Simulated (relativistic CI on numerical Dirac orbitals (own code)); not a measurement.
Method of calculation: Dirac-Coulomb-Breit CI, separate exchange-only KLI orbitals for each configuration, a model potential for QED, unscaled Slater integrals (own radial code, finite nucleus).

The strongest absorption lines from the ground level of an ion, among the configurations computed and to levels below about 12900 eV (vacuum wavelength in nm, gf): 0.09663 (0.024), 0.09836 (0.031), 0.10978 (0.045), 0.11377 (0.071), 0.14691 (0.11), 0.16210 (0.27), 0.56033 (1), 4.4876 (0.053).

**Question.** Which ion is it?
A. Fr LXXVII
B. Rg CI
C. Lr XCIII
D. Lr XCV

**Answer.** C. Lr XCIII has 11 electrons and the ground level 3s 2S_1/2; the strongest line goes to 3p 2P°_3/2. The pattern of lines fixes the number of electrons, and along that sequence the line energies rise steadily with the charge (about as its square where n changes within one kind of shell, about linearly where n is kept but much faster in heavy ions where fine structure, which grows about as Z⁴, sets the gap, and irregularly where shells cross), which fixes Z. Configurations outside the model, such as inner-shell arrays, can give stronger lines. At this charge energies of transitions that change n are usually good to better than 1 %, and those within a shell (Δn = 0) to a few per cent.

Timing: the calculation behind this took 0.4 s on one thread (processor not recorded).
